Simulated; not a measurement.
All-electron atom: the dysprosium ion Dy3+ in [Xe] 4f8 6p1 (not the ground configuration).

All-electron calculation, scalar-relativistic Kohn-Sham, BLYP, spin-polarised, spherical densities, finite nucleus; open shells are filled with parallel spins first (spin-orbit coupling, left out, can overturn this in heavy ions); Fermi nuclear charge, rms radius 5.2218 fm. Program: a radial shooting solver on a logarithmic mesh with Libxc functionals.

Energy parts (hartree):
part                       energy
total                 -12154.9290
kinetic                13112.0986
electron-nucleus      -29642.2251
Hartree                 4637.6499
exchange-correlation    -262.4524

Orbitals (lengths in bohr, moments of r in powers of bohr; r(max) is where P^2 peaks):
orbital	occ.	eigenvalue (hartree)	r(max)
1s up	1	-1973.460	0.01338
1s down	1	-1973.459	0.01338
2s up	1	-330.0250	0.07604
2s down	1	-330.0224	0.07604
2p up	3	-293.0543	0.06168
2p down	3	-293.0522	0.06168
3s up	1	-74.83542	0.2155
3s down	1	-74.73894	0.2154
3p up	3	-63.48407	0.2118
3p down	3	-63.38794	0.2116
3d up	5	-48.86063	0.1730
3d down	5	-48.78676	0.1729
4s up	1	-16.22148	0.4936
4s down	1	-16.00828	0.4935
4p up	3	-12.47105	0.5152
4p down	3	-12.26145	0.5152
4d up	5	-7.35945	0.5329
4d down	5	-7.15481	0.5329
4f up	7	-1.76758	0.5272
4f down	1	-1.58216	0.5298
5s up	1	-3.21525	1.128
5s down	1	-3.11920	1.139
5p up	3	-2.25980	1.266
5p down	3	-2.18815	1.282
6p up	1	-0.75934	3.176

The highest occupied level is 6p up at -20.663 eV. The spin density at the nucleus is 0.96 e/bohr^3 (1s -0.11, 2s -1.15, 3s -17.36, 4s 4.22, 5s 15.35). Summed over all electrons, <r^2> = 44.22 bohr^2, which gives a Langevin (diamagnetic) susceptibility term of -35 x 10^-6 cm^3/mol.

Run time: the run behind this needed 0.35 s of wall time on one thread (processor not recorded).
